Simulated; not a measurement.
Values are calculated unless marked as measured or tabulated.
The mean radii <r> (bohr) of the occupied orbitals of an atom or ion are listed with their occupations. Code: a radial shooting solver on a logarithmic mesh with Libxc functionals. Model: non-relativistic Kohn-Sham, TPSS, spin-polarised, spherical densities, point nucleus; meta-GGA in the generalised Kohn-Sham scheme.

| orbital | occ. | <r> |
|---|---|---|
| 1s down | 1 | 0.01452 |
| 1s up | 1 | 0.01452 |
| 2s up | 1 | 0.06052 |
| 2s down | 1 | 0.06052 |
| 2p up | 3 | 0.05097 |
| 2p down | 3 | 0.05097 |
| 3s up | 1 | 0.1492 |
| 3s down | 1 | 0.1492 |
| 3p up | 3 | 0.1411 |
| 3p down | 3 | 0.1411 |
| 3d up | 5 | 0.1217 |
| 3d down | 5 | 0.1217 |
| 4s up | 1 | 0.3113 |
| 4s down | 1 | 0.3112 |
| 4p up | 3 | 0.3089 |
| 4p down | 3 | 0.3088 |
| 4d up | 5 | 0.3012 |
| 4d down | 5 | 0.3011 |
| 4f up | 7 | 0.2809 |
| 4f down | 7 | 0.2808 |
| 5s up | 1 | 0.6163 |
| 5s down | 1 | 0.6155 |
| 5p up | 3 | 0.6333 |
| 5p down | 3 | 0.6326 |
| 5d up | 5 | 0.6743 |
| 5d down | 5 | 0.6741 |
| 5f up | 7 | 0.7808 |
| 5f down | 1 | 0.7854 |
| 6s up | 1 | 1.222 |
| 6s down | 1 | 1.233 |
| 6p up | 3 | 1.295 |
| 6p down | 3 | 1.307 |

Name the element and its charge. Open shells, if any, are filled with parallel spins first.

Answer. Z = 104, rutherfordium, charge +10: Rf10+ in [Rn] 5f8. The 1s radius gives Z: for a bare nucleus <r> = 1.5/Z, 0.01442 bohr for Z = 104, and screening makes it slightly larger (0.01452 here). The occupations add up to 94, and the charge is Z minus that.

Time and hardware: the calculation behind this took 0.23 s (wall time) on one thread (processor not recorded).
